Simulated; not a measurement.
Frontier orbitals of C$_{4}$H$_{14}$ClNO$_{3}$Si$_{2}$ (`CO[SiH](Cl)N(C)[SiH](OC)OC`).

Z-matrix (Å, degrees):
```
C
O 1 1.411
H 1 1.096 2 112.0
H 1 1.095 2 111.1 3 -121.4
H 1 1.091 2 108.1 3 119.5
Si 2 1.633 1 121.7 3 47.5
N 6 1.708 2 112.9 1 58.6
Cl 6 2.047 2 103.6 1 179.0
H 6 1.478 2 111.8 1 -63.1
C 7 1.469 6 117.6 2 56.5
Si 7 1.719 6 121.4 2 -122.7
H 10 1.095 7 111.7 6 -77.9
H 10 1.090 7 110.2 6 161.3
H 10 1.093 7 110.5 6 42.3
O 11 1.637 7 104.9 6 -153.3
O 11 1.639 7 114.1 6 85.9
H 11 1.475 7 111.3 6 -30.9
C 15 1.409 11 123.3 7 -176.4
C 16 1.408 11 123.6 7 54.3
H 18 1.095 15 111.7 11 49.5
H 18 1.091 15 108.3 11 169.2
H 18 1.095 15 111.1 11 -71.7
H 19 1.096 16 111.7 11 59.8
H 19 1.096 16 111.4 11 -61.4
H 19 1.091 16 108.4 11 179.3
```

Charge 0, multiplicity 1. Geometry: relaxed with PBE0-D4/def2-TZVP. It is one conformer, not always the lowest. Basis def2-TZVPP, the Gaussian-basis code of the program.

Orbital energies of one run (eV). Highest occupied ones, from the top: -8.74, -9.87, -10.04, -10.09, -10.27, -10.46, -10.48, -10.79, -11.18, -11.48, -11.88, -12.17, -13.17, -13.58. Empty: 1.41, 1.61, 2.06, 2.13, 2.73, 2.84.

Question: Which functional gave them?
A. BHLYP
B. ωB97X-V
C. LDA (SPW92)
D. revPBE

Answer: A. HOMO energies: BHLYP -8.74, revPBE -6.01, LDA (SPW92) -6.24, ωB97X-V -9.86 eV.

Wall times of runs on this molecule (25 atoms): PBE0-D4/def2-TZVPP single point, 12 s; wB97X-V/def2-TZVPP single point, 37 s; PBE0-D4/def2-TZVP relaxation, 2 min. They ran on one NVIDIA H100 GPU, with 6 threads (processor not recorded). Some GPUs were shared, and the program was a development build.
